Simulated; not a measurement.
The numbers below are computed, except where a source is named.
Problem. Ionisation of neutral rutherfordium, [Rn] 5f14 6d2 7s2, to Rf+, [Rn] 5f14 6d1 7s2, under several functionals. Dirac Kohn-Sham, spin-unpolarised, spherical densities, point nucleus; open shells fill j = l - 1/2 first; a radial shooting solver on a logarithmic mesh with Libxc functionals. Known Delta-SCF values: RPBE 5.900 eV; LDA (Slater exchange, VWN5 correlation) 6.248 eV. What does HCTH/407 give, and what is its highest occupied eigenvalue?

Solution. 6.105 eV by Delta-SCF; the 6d3/2 eigenvalue is -2.505 eV. NIST: 6.02 eV (theoretical).

Beside tabulated values, note that spin-unpolarised runs miss the spin-polarisation part of the exchange energy of open shells.

Timing: 18 timed runs behind this needed 0.32 to 0.38 s of wall time each (median 0.35 s), on one thread (processor not recorded).
